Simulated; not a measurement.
Np I, 93 electrons, occupied as [Rn] 5f4 6d1 7s2. All-electron calculation, scalar-relativistic Kohn-Sham, Slater X-alpha with alpha = 0.844, spin-polarised, spherical densities, finite nucleus; open shells are filled with parallel spins first (spin-orbit coupling, left out, can overturn this in heavy ions); Fermi nuclear charge, rms radius 5.7436 fm. Program: a radial shooting solver on a logarithmic mesh with Libxc functionals.

Unscreened Slater integrals over Kohn-Sham orbitals (eV). They are taken over the spin-up orbitals.

integral     value
F0(6d,6d)   8.4278
F2(6d,6d)   4.3382
F4(6d,6d)   2.8438
F0(6d,7s)   7.1750
G2(6d,7s)   2.7838
F0(6d,5f)   10.578
F2(6d,5f)   3.4235
F4(6d,5f)   1.8222
G1(6d,5f)   2.0912
G3(6d,5f)   1.5241
G5(6d,5f)   1.1364
F0(6d,6p)   10.157
F2(6d,6p)   4.5423
G1(6d,6p)   4.7538
G3(6d,6p)   2.9652
F0(7s,7s)   6.5016
F0(7s,5f)   8.2079
G3(7s,5f)  0.52165
F0(7s,6p)   7.9899
G1(7s,6p)  0.76884
F0(5f,5f)   18.645
F2(5f,5f)   9.1802
F4(5f,5f)   5.9532
F6(5f,5f)   4.3544
F0(5f,6p)   15.507
F2(5f,6p)   7.0665
G2(5f,6p)   4.9295
G4(5f,6p)   3.5977
F0(6p,6p)   14.002
F2(6p,6p)   7.6403

Derived for the open shells (J is the average intra-shell exchange parameter used in DFT+U). 5f: F4/F2 = 0.648, F6/F2 = 0.474, J = (286 F2 + 195 F4 + 250 F6)/6435 = 0.7576 eV. 6d: Racah B = F2/49 - 5 F4/441 = 0.05629 eV, C = 35 F4/441 = 0.2257 eV, C/B = 4.01, F4/F2 = 0.656, J = (F2 + F4)/14 = 0.5130 eV.

Timing: the calculation behind this took 0.32 s (wall time) on one thread (processor not recorded).
